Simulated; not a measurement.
Spin states of [Ge3H7]+, started from a rough xTB geometry. Each multiplicity (1, 3) was relaxed separately from this start (or a copy with other small noise):

```xyz
10

Ge     2.1580     0.5219    -0.1582
Ge     0.0148    -0.8696    -0.3716
Ge    -2.0141     0.2371     0.5127
H      3.6440    -0.0297     0.0145
H      2.4507     2.0388    -0.0906
H      0.1795    -1.0206    -1.9197
H      0.6432    -2.1099     0.2138
H     -3.0701    -0.8334     0.4571
H     -2.3276     1.3328    -0.4995
H     -1.6783     0.7326     1.8415
```

Charge 1. Energies are electronic, without zero-point terms. Only these multiplicities were tried. The multiplicity alone is fixed; the spatial state is the one that the search reached.

**Question.** Which multiplicity is lowest with B3LYP (VWN5)/def2-TZVP (unrestricted), and by how much?

**Answer.** Singlet < triplet. The singlet lies lowest; the triplet follows 39.6 kcal/mol above it.

| state | ΔE (kcal/mol) | <S²> | point group | bonding | Hessian |
|---|---|---|---|---|---|
| singlet | 0.0 | 0.00 | Cs | same bonds | minimum |
| triplet | 39.6 | 2.00 | C1 | same bonds | minimum |

- singlet: Bonds (Å): Ge1–Ge2 2.444, Ge1–H4 1.540, Ge1–H5 1.540, Ge2–Ge3 2.502, Ge2–H6 1.534, Ge2–H7 1.534, Ge3–H8 1.530, Ge3–H9 1.529 (the first ones only); angles (°): Ge2–Ge1–H4 124.7, Ge2–Ge1–H5 124.7, H4–Ge1–H5 110.2, Ge1–Ge2–Ge3 106.3, Ge1–Ge2–H6 102.7, Ge1–Ge2–H7 102.7, Ge3–Ge2–H6 115.0, Ge3–Ge2–H7 115.0 (the first ones only).
- triplet: Distances (Å): Ge1–Ge2 2.606, Ge1–H4 1.550, Ge1–H5 1.548, Ge2–Ge3 2.591, Ge2–H6 1.534, Ge2–H7 1.535, Ge3–H8 1.539, Ge3–H9 1.526 (the first ones only); angles (°): Ge2–Ge1–H4 100.0, Ge2–Ge1–H5 102.1, H4–Ge1–H5 116.4, Ge1–Ge2–Ge3 88.0, Ge1–Ge2–H6 113.4, Ge1–Ge2–H7 114.1, Ge3–Ge2–H6 112.8, Ge3–Ge2–H7 112.8 (the first ones only).

triplet: On the way the run lingered on a plateau 3.31 kcal/mol above its end.
